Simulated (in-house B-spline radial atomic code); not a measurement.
Spin-orbit splittings of orbital energies (j = l + 1/2 less j = l - 1/2) and ratios of mean radii (lower j over upper j) along the 5-electron series, configuration [He] 2s2 2p1. Computed with a B-spline radial code for spherical atoms: Dirac-Hartree-Fock, average of the configuration, finite nuclei.

```
  ion   Z  splitting of 2p (eV)  radius ratio of 2p
At80+  85               2828.44             0.85471
Rn81+  86               2990.08             0.85066
Fr82+  87               3159.75             0.84651
Ra83+  88               3337.76             0.84229
Ac84+  89               3524.57             0.83797
Th85+  90                     ?                   ?
Pa86+  91               3926.03             0.82908
 U87+  92                4141.5              0.8245
Np88+  93               4367.74             0.81981
Pu89+  94                     ?                   ?
Am90+  95               4853.55             0.81016
Cm91+  96               5114.65             0.80517
Bk92+  97               5388.44             0.80008
Cf93+  98                     ?                   ?
Es94+  99               5976.94             0.78958
```

Q: Fill in the row of Th85+.

A: splitting of 2p (eV): 3720.43; radius ratio of 2p: 0.83357.

Q: Fill in the row of Pu89+.

A: splitting of 2p (eV): 4604.77; radius ratio of 2p: 0.81504.

Q: Fill in the row of Cf93+.

A: splitting of 2p (eV): 5675.61; radius ratio of 2p: 0.79489.

Q: With what power of Z does the column «splitting of 2p (eV)» change over this range?

A: A fit of the logarithm of its size against log Z from Z = 85 to 99 has slope 4.91. An unscreened hydrogenic electron would give 4 at low Z; screening and relativity both raise the apparent power.

Time and hardware: 15 timed runs behind this needed 0.24 to 0.66 s of wall time each (median 0.37 s), on one thread (processor not recorded).
